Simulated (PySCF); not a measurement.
## Yb(III) with different ligands

Computed with PySCF 2.14.0, PBE0, def2-SVP on the ligands, density fitting, scalar-relativistic core potentials, no spin-orbit coupling, vacuum. The metal has lcecp-1-SVP with ECP59. Each complex is relaxed within the symmetry of a template of the same shape. Distances are means of the shortest metal–ligand contacts, charges and spins Mulliken's; removal energies are rigid, with the ligand's formal charge and no counterpoise, so too large; for an anion taken off a cation in vacuum most of it is the attraction of opposite charges, and multiply charged cations can part far more cheaply with an electron moved from ligand to metal. lcecp potentials hold a fixed number of 4f electrons in the core, out of states, spins and gaps. Ligands: NC cyanide bound by N.

| complex | point group | M–first ligand (Å) | charge on M (e) | dipole (D) | removal of one first-named ligand (eV) | strongest infrared band, degenerate modes summed (cm⁻¹) | unstable modes (below −25 cm⁻¹) |
| --- | --- | --- | --- | --- | --- | --- | --- |
| Yb(CH3)3 | C3 | 2.325 | 1.08 | 3.68 | 9.70 | – | not given |
| Yb(NH2)3 | nearly D3h | 2.131 | 0.89 | 0.01 | 10.95 | – | not given |
| Yb(SH)3 | C3, nearly C3h | 2.532 | 0.81 | 0.01 | 9.36 | 318 | 0 |
| Yb(OH)3 | D3h | 2.001 | 1.05 | 0.01 | 11.54 | 373 | 0 |
| Yb(NC)3 | D3h | 2.150 | 1.36 | 0.00 | 9.27 | 2135 | 0 |

Task: A further member has point group D3h, M–first ligand (Å) 2.299, charge on M (e) 1.38, dipole (D) 0.00, removal of one first-named ligand (eV) 9.17, strongest infrared band, degenerate modes summed (cm⁻¹) 2288, unstable modes (below −25 cm⁻¹) 0. Which complex is it?

Result: Yb(CN)3. This is one of several that fit.

Moved off a saddle point of the template and relaxed again: Yb(CH3)3, Yb(NH2)3, Yb(SH)3. One start shape was tried for each, so a minimum needn't be the lowest isomer.

Run times: 22 timed runs behind this (inputs of 7 to 13 atoms) took 0.9 s to 3.8 min of wall time each (median 34 s), on 2 threads of various Arm Neoverse and Intel Xeon processors. The hosts were shared with other jobs, which can slow a run.
